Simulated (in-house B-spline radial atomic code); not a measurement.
**Ionising Am41+ with different functionals**

Computed with a radial B-spline atomic code at the basis-set limit: four-component Dirac-Coulomb Hamiltonian, Fermi nucleus of rms radius 5.9048 fm, spin-restricted, spherical fractional occupations for the functionals. The ionisation energy is the difference of two self-consistent energies, [Kr] 4d10 4f8 → [Kr] 4d10 4f7, without Breit or QED terms; ε is the level of the shell that loses the electron (mean over j). The electron is taken from both j subshells in proportion to 2j + 1, so the result is a j average, not the step between ground levels.

```
method  rung  ΔSCF (eV)  -ε(4f) (eV)
  AM05   GGA    1940.73      1903.78
   PBE   GGA          ?            ?
  PW91   GGA    1940.92      1903.98
  RPBE   GGA          ?            ?
```

(1) What does PBE give?

(2) What does RPBE give?

(3) How do they compare with the NIST value?

## Answers

(1) ΔSCF 1940.65 eV, and -ε(4f) = 1903.72 eV.

(2) ΔSCF 1940.61 eV, and -ε(4f) = 1903.68 eV.

(3) NIST lists 1900 eV ± 90 (tabulated theory, ground level to ground level). Errors run from +40.61 to +40.92 eV; all lie within about twice that uncertainty, so the table can't rank the methods.

Run times: 4 timed runs behind this took 1.1 to 1.4 s of wall time each, on one thread (processor not recorded).
